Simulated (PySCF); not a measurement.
PySCF was given this input:
```python
from pyscf import gto, scf, dft

mol = gto.Mole()
mol.atom = '''
    O    -0.50300875    0.32094818    0.02100596
    O     0.65391542   -0.27519835   -0.02369777
    H    -1.20725328   -0.36599861    0.02153448
'''
mol.basis = '3-21g'
mol.spin = 1
mol.verbose = 4
mol.symmetry = True
mol.build()

mf = dft.UKS(mol)
mf.xc = 'b3lyp'
mf.kernel()
mf.analyze()
```

Task: What does this run give for the dipole moment, <S^2>, HOMO energy, nuclear repulsion energy, number of basis functions, total energy?

Result: 
```
Item                              Value
-------------------------  ------------
dipole moment                    2.37 D
<S^2>                             0.751
HOMO energy                    -6.63 eV
nuclear repulsion energy     32.5811 Eh
number of basis functions            20
total energy               -150.0567 Eh
```

These values belong to the state on which the SCF converged, which isn't shown to be the lowest.
